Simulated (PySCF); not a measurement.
## [Ti(NCH)3]2+: pyramidal angle scan

The complex [Ti(NCH)3]2+ (charge +2) contains Ti(II), shell d2. The structure is a model geometry with rigid ligands and bond lengths from ionic radii, not a minimum; coordination trigonal planar, point group D3h, metal–donor distances 2.10 Å.

```
10

Ti    0.0000    0.0000    0.0000
N     2.1000    0.0000    0.0000
C     3.2500    0.0000    0.0000
H     4.3300    0.0000    0.0000
N    -1.0500    1.8187    0.0000
C    -1.6250    2.8146    0.0000
H    -2.1650    3.7499    0.0000
N    -1.0500   -1.8187    0.0000
C    -1.6250   -2.8146    0.0000
H    -2.1650   -3.7499    0.0000
```

Method (PySCF 2.14, density fitting): CASSCF(2,5) with orbitals averaged over all microstates of the shell, strongly contracted NEVPT2 on the averaged canonical orbitals; basis x2c-TZVPall on the metal, x2c-SVPall elsewhere; spin-free X2C; gas phase; spin-orbit coupling by state interaction with the mean-field operator over all roots.

The angle between each bond and z grows from 90° (planar).

```tsv
pyramidal angle	group	ground	next state (NEVPT2) / cm⁻¹	orbital energies above the lowest (CASSCF fit) / cm⁻¹	D / cm⁻¹	μeff(300 K) / μB
90.0°	D3h	3A2'	3E'' 1740	0 0 218 6809 6809	9.88	2.93
95.0°	C3v	3A2	3E 1830	0 0 164 6782 6782	8.65	2.92
100.0°	C3v	3A2	3E 1979	0 0 17 6717 6717	6.51	2.91
105.0°	C3v	?	?	?	?	?
110.0°	C3v	3A2	3E 1776	0 361 361 7016 7016	4.37	2.90
```

(1) Fill in the row at 105.0°.

The geometry is a model, and the complex may not exist in this form.

## Answers

(1) ground: 3A2; next state (NEVPT2) / cm⁻¹: 3E 1991; orbital energies above the lowest (CASSCF fit) / cm⁻¹: 0 178 178 6835 6835; D / cm⁻¹: 5.00; μeff(300 K) / μB: 2.90.

Timing: 5 timed runs behind this (inputs of 10 atoms) took 6.2 to 8.2 s of wall time each (median 6.2 s), on one thread of Arm Neoverse V1. The hosts were shared with other jobs.
